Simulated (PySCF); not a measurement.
Species: C7H8F3 (charge +1).
SMILES: `CC1=C[CH+]C[C@@H]1C(F)(F)F`

Method used: PBE0-D3(BJ)/def2-SVP geometry optimisation, gas phase (PySCF).

Masses are those of the commonest isotopes; rigid-rotor values at the optimised geometry. 

Question: Give the principal moments of inertia and the rotational constants in MHz.

Answer: Ia = 247.61, Ib = 410.25, Ic = 551.00 u·Å²; 505379 MHz·u·Å²/I gives A = 2041, B = 1232, C = 917.2 MHz.

Question: What kind of rotor is it?

Answer: An asymmetric top. Ray's parameter κ = (2B − A − C)/(A − C) = -0.440; −1 is the prolate and +1 the oblate limit.

Question: Is it planar, by Δ = Ic − Ia − Ib?

Answer: Not planar: Δ = Ic − Ia − Ib = -106.87 u·Å². For a rigid frame Δ = −2 Σ m c², so Σ m c² = 53.43 u·Å² lies off the ab plane: 6.74 from hydrogen and 46.70 from heavier atoms. The atom farthest from that plane is 1.71 Å away.

Question: Where do the levels up to J = 4 lie, in K?

Answer: Above 0(0,0), as E/k:
J = 1: 1(0,1) 0.103, 1(1,1) 0.142, 1(1,0) 0.157
J = 2: 2(0,2) 0.306, 2(1,2) 0.333, 2(1,1) 0.378, 2(2,1) 0.495, 2(2,0) 0.499
J = 3: 3(0,3) 0.602, 3(1,3) 0.618, 3(1,2) 0.708, 3(2,2) 0.804, 3(2,1) 0.821, 3(3,1) 1.038, 3(3,0) 1.039
J = 4: 4(0,4) 0.986, 4(1,4) 0.994, 4(1,3) 1.142, 4(2,3) 1.214, 4(2,2) 1.259, 4(3,2) 1.457, 4(3,1) 1.461, 4(4,1) 1.776, 4(4,0) 1.776
The levels of one J sum to (2J + 1)J(J + 1)(A + B + C)/3.

Question: Which lines would a microwave search look for?

Answer: The dipole components (about the centre of mass, as the species is charged) are |μa| = 7.28 D, |μb| = 0.31 D, |μc| = 1.21 D. Intensities carry the squares of the components, which stand as 1.00 : 0.00 : 0.03 (a : b : c). Some lines, for components of 0.1 D or more:

```csv
type,branch,"J(Ka,Kc)",MHz,lower level (cm⁻¹)
c,Q,"3(1,3) ← 3(0,3)",332,0.418
c,Q,"4(2,3) ← 4(1,3)",1510,0.793
b,Q,"4(1,3) ← 4(0,4)",3232,0.686
b,Q,"3(2,2) ← 3(1,3)",3886,0.429
a,R,"2(1,2) ← 1(1,1)",3984,0.099
c,Q,"5(4,2) ← 5(3,2)",6372,1.386
a,R,"3(1,2) ← 2(1,1)",6865,0.263
b,R,"5(2,3) ← 4(3,2)",7374,1.012
b,R,"4(0,4) ← 3(1,3)",7680,0.429
b,R,"3(2,2) ← 2(1,1)",8875,0.263
b,R,"5(1,4) ← 4(2,3)",9574,0.844
b,R,"3(2,1) ← 2(1,2)",10171,0.232
a,R,"5(2,4) ← 4(2,3)",10579,0.844
a,R,"5(1,4) ← 4(1,3)",11084,0.793
c,R,"3(3,0) ← 2(2,0)",11258,0.347
c,R,"4(4,1) ← 3(3,1)",15378,0.722
b,R,"5(5,0) ← 4(4,1)",19457,1.235
```

Question: Estimate the classical rotational partition function at 10 K, 25 K and 100 K.

Answer: Point group C1, symmetry number σ = 1; q = (√π/σ)·√((kT/h)³/(ABC)), k/h = 20836.6 MHz/K: 3510 at 10 K, 13900 at 25 K, 111000 at 100 K.

Not checked by PBE0-D3(BJ)/def2-SVP frequencies. Zero-point vibration and centrifugal distortion are left out. A rigid rotor knows nothing of internal rotation, which can split or shift real lines.

The values belong to the conformer `[CH3:1][C:2]1=[CH:3][CH+:4][CH2:5][C@@H:6]1[C:7]([F:8])([F:9])[F:10]`: C5–C6–C7–F8 -65°.

Cost: the PBE0-D3(BJ)/def2-SVP geometry optimisation behind this (18 atoms in its input) took 3.4 min of wall time on one thread (processor not recorded).
